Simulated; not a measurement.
A run on `COc1cccc(C(=O)O)c1` with other settings.

```yaml
crystal:
  periodic: [false, false, false]
  atoms:
    - {symbol: C, position_ang: [0.657361, -1.856299, -2.229730]}
    - {symbol: O, position_ang: [-0.471486, -1.022205, -2.126268]}
    - {symbol: C, position_ang: [-0.584060, -0.249312, -1.024462]}
    - {symbol: C, position_ang: [-1.716069, 0.563004, -0.960173]}
    - {symbol: C, position_ang: [-1.918551, 1.388945, 0.128355]}
    - {symbol: C, position_ang: [-1.001945, 1.421459, 1.168451]}
    - {symbol: C, position_ang: [0.122892, 0.613031, 1.102835]}
    - {symbol: C, position_ang: [1.082971, 0.669649, 2.228120]}
    - {symbol: O, position_ang: [0.963510, 1.368297, 3.200786]}
    - {symbol: O, position_ang: [2.137029, -0.153285, 2.067770]}
    - {symbol: C, position_ang: [0.340357, -0.225705, 0.010325]}
    - {symbol: H, position_ang: [0.695111, -2.583281, -1.411351]}
    - {symbol: H, position_ang: [1.585841, -1.275314, -2.237082]}
    - {symbol: H, position_ang: [0.557976, -2.385719, -3.175536]}
    - {symbol: H, position_ang: [-2.423531, 0.527181, -1.780076]}
    - {symbol: H, position_ang: [-2.802310, 2.014972, 0.165662]}
    - {symbol: H, position_ang: [-1.140334, 2.060734, 2.030522]}
    - {symbol: H, position_ang: [2.688931, -0.033231, 2.852279]}
    - {symbol: H, position_ang: [1.226286, -0.842900, -0.010428]}
basis:
  gaussian: {orbitals: ANO-RCC-VTZP}
hamiltonian: {xc: {name: HF}}
correlation: {method: ccsd_t, electrons: outside_noble_gas}
```

```sh
$ dft run in.yaml --threads 4 --pin off --events-out ev --progress --plain --max-ram 46080MiB --backend cuda --devices 0, --max-vram 37GiB
```

Shortened log:

```
Functional definition: HF
2580 factors; integrals over basis functions are off by at most 1.2e-3 eV
mean field evaluation 1: about -14488.0886 eV, gradient 5.6e1 eV
mean field evaluation 2: about -14488.4047 eV, gradient 5.6e1 eV
mean field evaluation 4: about -14495.4367 eV, gradient 7.6e0 eV
mean field evaluation 8: about -14495.5963 eV, gradient 5.7e-1 eV
mean field evaluation 16: about -14495.5983 eV, gradient 1.6e-6 eV
mean field -14495.59833767 eV, -532.7034134398 hartree, gradient 1.6e-6 eV, S^2 0.000000; 0 other end points of the search recorded, 0 dependent functions left out; unrestricted orbitals would lower it
11 core orbitals not correlated: weight in the atoms' cores, before any rotation towards them, 1.000 or more for the frozen orbitals, at most 0.000 for the correlated occupied ones
reference -14495.59833767 eV, -532.7034134398 hartree; 29, 29 occupied and 402, 402 virtual orbitals, 2580 factors
second order -53.79335153 eV of doubles, -0.00000000 eV of singles
cycle   1  -52.68688684 eV  change     1.1e0 eV  update   1.8e-1
cycle   2  -54.11443222 eV  change    -1.4e0 eV  update   5.8e-2
cycle   3  -54.43791232 eV  change   -3.2e-1 eV  update   2.7e-2
cycle   4  -54.41901397 eV  change    1.9e-2 eV  update   7.7e-3
cycle   5  -54.41107581 eV  change    7.9e-3 eV  update   4.0e-3
cycle   6  -54.41462433 eV  change   -3.5e-3 eV  update   1.4e-3
cycle   7  -54.41464841 eV  change   -2.4e-5 eV  update   6.1e-4
cycle   8  -54.41411247 eV  change    5.4e-4 eV  update   2.5e-4
cycle   9  -54.41414052 eV  change   -2.8e-5 eV  update   1.2e-4
cycle  10  -54.41430497 eV  change   -1.6e-4 eV  update   3.9e-5
cycle  11  -54.41420289 eV  change    1.0e-4 eV  update   2.2e-5
cycle  12  -54.41421754 eV  change   -1.5e-5 eV  update   7.3e-6
perturbative correction -2.70546991 eV, -0.0994241855 hartree
Total energy: -14552.71802512 eV, -534.8025232366 hartree
Relativity: scalar
```

It took 40 s on 4 threads of an AMD EPYC 7R13 on a shared host and a share of an NVIDIA H100 80 GB, with 1.2 GiB of host memory at the peak.
